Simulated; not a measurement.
Born–Oppenheimer molecular dynamics of ClH3O3Si (8 atoms, charge 0, multiplicity 1). It goes on from the last frame of an earlier run, with new velocities.

Computed with an electronic-structure code, RKS PBE/STO-3G.

```yaml
ensemble: NVT, Langevin thermostat
time_step: 0.5 fs
steps_asked: 166
set_temperature: 1500 K
friction: 0.02 /fs
seed: 941644
```

Frames 2.5 fs apart, positions in Å.

Velocities at 30 fs (Å/ps):

```
Si 2.02 2.98 2.03
Cl -0.36 10.80 -0.60
O -3.30 3.95 1.67
H 26.27 45.11 -41.68
O -0.37 -5.13 4.83
H 58.44 -17.77 0.37
O 5.49 6.94 -0.35
H -33.00 51.87 -49.16
```

```xyz
8
Properties=species:S:1:pos:R:3 time_fs=30 energy_less_start_eV=0.696 T=1085
Si 0.034 0.060 -0.106
Cl 0.113 -0.029 2.119
O 1.482 0.349 -0.611
H 2.160 -0.422 -0.431
O -0.763 1.358 -0.946
H -1.757 1.116 -0.590
O -1.113 -1.249 -0.505
H -0.850 -1.902 0.145
8
Properties=species:S:1:pos:R:3 time_fs=32.5 energy_less_start_eV=0.744 T=993
Si 0.030 0.066 -0.100
Cl 0.112 -0.003 2.119
O 1.480 0.356 -0.605
H 2.216 -0.316 -0.544
O -0.769 1.355 -0.937
H -1.626 1.091 -0.610
O -1.097 -1.223 -0.513
H -0.854 -1.917 0.164
8
Properties=species:S:1:pos:R:3 time_fs=35 energy_less_start_eV=0.851 T=1031
Si 0.010 0.065 -0.095
Cl 0.112 0.018 2.118
O 1.491 0.365 -0.605
H 2.303 -0.242 -0.609
O -0.775 1.346 -0.917
H -1.754 1.047 -0.614
O -1.083 -1.194 -0.530
H -0.829 -2.037 0.274
8
Properties=species:S:1:pos:R:3 time_fs=37.5 energy_less_start_eV=0.815 T=953
Si -0.005 0.059 -0.089
Cl 0.110 0.037 2.115
O 1.514 0.380 -0.610
H 2.402 -0.195 -0.601
O -0.784 1.327 -0.881
H -1.818 1.007 -0.660
O -1.070 -1.183 -0.532
H -0.831 -1.987 0.267
8
Properties=species:S:1:pos:R:3 time_fs=40 energy_less_start_eV=0.611 T=1121
Si -0.018 0.043 -0.079
Cl 0.106 0.057 2.115
O 1.540 0.398 -0.630
H 2.411 -0.117 -0.557
O -0.803 1.306 -0.847
H -1.749 1.011 -0.746
O -1.051 -1.187 -0.530
H -0.841 -1.810 0.181
8
Properties=species:S:1:pos:R:3 time_fs=42.5 energy_less_start_eV=0.562 T=1099
Si -0.018 0.034 -0.063
Cl 0.098 0.078 2.117
O 1.551 0.414 -0.656
H 2.390 -0.089 -0.442
O -0.820 1.292 -0.825
H -1.785 1.052 -0.838
O -1.023 -1.188 -0.529
H -0.892 -1.797 0.199
8
Properties=species:S:1:pos:R:3 time_fs=45 energy_less_start_eV=0.547 T=1325
Si -0.011 0.039 -0.043
Cl 0.088 0.095 2.119
O 1.551 0.427 -0.687
H 2.363 -0.125 -0.257
O -0.835 1.284 -0.802
H -1.881 1.081 -0.940
O -0.999 -1.189 -0.537
H -0.962 -1.942 0.324
8
Properties=species:S:1:pos:R:3 time_fs=47.5 energy_less_start_eV=0.612 T=1395
Si -0.008 0.054 -0.019
Cl 0.074 0.117 2.115
O 1.548 0.430 -0.721
H 2.263 -0.144 -0.075
O -0.855 1.274 -0.795
H -1.874 1.092 -0.979
O -0.978 -1.200 -0.535
H -1.049 -1.971 0.317
8
Properties=species:S:1:pos:R:3 time_fs=50 energy_less_start_eV=0.670 T=1619
Si 0.000 0.078 0.002
Cl 0.056 0.133 2.109
O 1.544 0.422 -0.761
H 2.058 -0.087 0.033
O -0.886 1.271 -0.797
H -1.806 1.056 -0.976
O -0.968 -1.222 -0.522
H -1.077 -1.850 0.177
8
Properties=species:S:1:pos:R:3 time_fs=52.5 energy_less_start_eV=0.766 T=1338
Si 0.006 0.104 0.022
Cl 0.042 0.140 2.104
O 1.537 0.412 -0.798
H 1.891 -0.003 0.077
O -0.906 1.276 -0.803
H -1.862 0.924 -1.010
O -0.957 -1.231 -0.522
H -1.139 -1.889 0.229
8
Properties=species:S:1:pos:R:3 time_fs=55 energy_less_start_eV=1.214 T=992
Si 0.011 0.134 0.035
Cl 0.032 0.140 2.100
O 1.518 0.407 -0.820
H 1.909 0.095 0.088
O -0.924 1.285 -0.814
H -1.871 0.760 -1.059
O -0.937 -1.242 -0.521
H -1.193 -1.971 0.361
8
Properties=species:S:1:pos:R:3 time_fs=57.5 energy_less_start_eV=0.559 T=1689
Si 0.011 0.162 0.037
Cl 0.020 0.141 2.094
O 1.489 0.401 -0.823
H 2.078 0.180 0.062
O -0.963 1.297 -0.825
H -1.769 0.649 -1.058
O -0.916 -1.263 -0.515
H -1.145 -1.924 0.327
```

Of the whole run (83 fs, mean temperature of the second half 1374 K): A run of 0.083 ps of so small a system gives no equilibrium averages. Limits of this set-up: minimal basis.

The run took 5 min on 1 thread of Arm Neoverse V1, with other jobs on the host, peak memory 0.089 GiB.
